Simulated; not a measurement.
`OC(O)[SiH2]Cl` + CH₄ → `C[SiH2]C(O)O` + HCl  (formal exchange of groups at the Si–Cl bond)

Gas-phase electronic energies from the program, PBE0-D4/def2-TZVP geometries. CBS: MP2 limit from def2 TZ/QZ plus the TZ coupled-cluster correction, frozen cores. This one scheme is used for every species. Functionals use def2-TZVPP. Each species was taken in one conformer, which may not be the lowest.

`OC(O)[SiH2]Cl`:

Cartesian coordinates in Å:
```
O -0.932 1.133 0.810
C -0.679 0.032 -0.021
O -0.839 0.340 -1.383
Si 1.101 -0.634 0.118
Cl 1.413 -1.287 2.039
H -0.282 1.817 0.619
H -1.402 -0.726 0.304
H -1.754 0.604 -1.533
H 2.037 0.488 -0.149
H 1.337 -1.766 -0.805
```

CH₄:

```xyz
5

C     0.000    0.000    0.000
H     0.334    0.963   -0.384
H    -0.327    0.115    1.033
H     0.822   -0.714   -0.044
H    -0.830   -0.364   -0.605
```

`C[SiH2]C(O)O`:

Z-matrix (Å, degrees):
```
C
Si 1 1.867
H 1 1.093 2 110.9
H 1 1.092 2 111.1 3 120.1
H 1 1.092 2 110.3 3 -119.8
C 2 1.910 1 109.3 3 65.3
H 2 1.487 1 111.2 3 -57.0
H 2 1.492 1 110.5 3 -178.5
O 6 1.413 2 111.4 1 63.2
O 6 1.403 2 108.3 1 -173.4
H 6 1.099 2 110.7 1 -51.7
H 9 0.963 6 107.7 2 58.1
H 10 0.964 6 108.2 2 176.7
```

HCl:

```xyz
2

Cl   -0.289    0.492   -0.288
H     0.289   -0.492    0.288
```

```csv
species,B2PLYP energy (Eh)
`OC(O)[SiH2]Cl`,-941.01661
CH₄,-40.48716
`C[SiH2]C(O)O`,-520.77653
HCl,-460.68739
```

Work out ΔE.

ΔE = (-520.77653) + (-460.68739) − (-941.01661) − (-40.48716) = 0.03985 Eh = +104.6 kJ/mol. CCSD(T)/CBS gives +101.3 kJ/mol.

Largest T1 diagnostic among the species: 0.011.

In def2-TZVPP, CCSD(T) changes the Hartree–Fock value by −14.8 kJ/mol (the triples alone add −0.7 kJ/mol) and MP2 changes it by −9.7 kJ/mol.

Wall-clock times of runs on species here (2 to 13 atoms): PBE0-D4/def2-TZVPP single point (4 runs), 0.2 to 3 s each; PBE0-D4/def2-TZVP vibrational analysis (3 runs), 1.5 s to 2.2 min each; PBE0-D4/def2-TZVP relaxation (4 runs), 0.65 to 33 s each; CCSD(T)/def2-TZVPP single point (4 runs), 0.25 s to 2.3 min each. They ran on 2 to 4 threads of Arm Neoverse V2 or Intel Xeon Platinum 8488C (where recorded). Some hosts were shared, so the times are rough. The program was a development build.
